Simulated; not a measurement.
The numbers below are computed, except where a source is named.
All-electron atom: the polonium ion Po3+ in [Xe] 4f14 5d10 6s1.5 6p1 6d0.5 (fractional occupations, a model configuration). Code: a radial shooting solver on a logarithmic mesh with Libxc functionals. Model: scalar-relativistic Kohn-Sham, PBE, spin-polarised, spherical densities, point nucleus; open shells are filled with parallel spins first (spin-orbit coupling, left out, can overturn this in heavy ions).

X-ray form factor f0, the Fourier transform of the density (f0(0) = 81):

sin(theta)/lambda (1/angstrom),f0 (electrons)
0.05,80.141
0.1,77.819
0.15,74.573
0.2,70.886
0.25,67.070
0.3,63.308
0.4,56.325
0.5,50.308
0.6,45.256
0.8,37.374
1,31.305
1.25,25.274
1.5,20.782
2,15.631

Cost: the calculation behind this needed 0.36 s of wall time on one thread (processor not recorded).
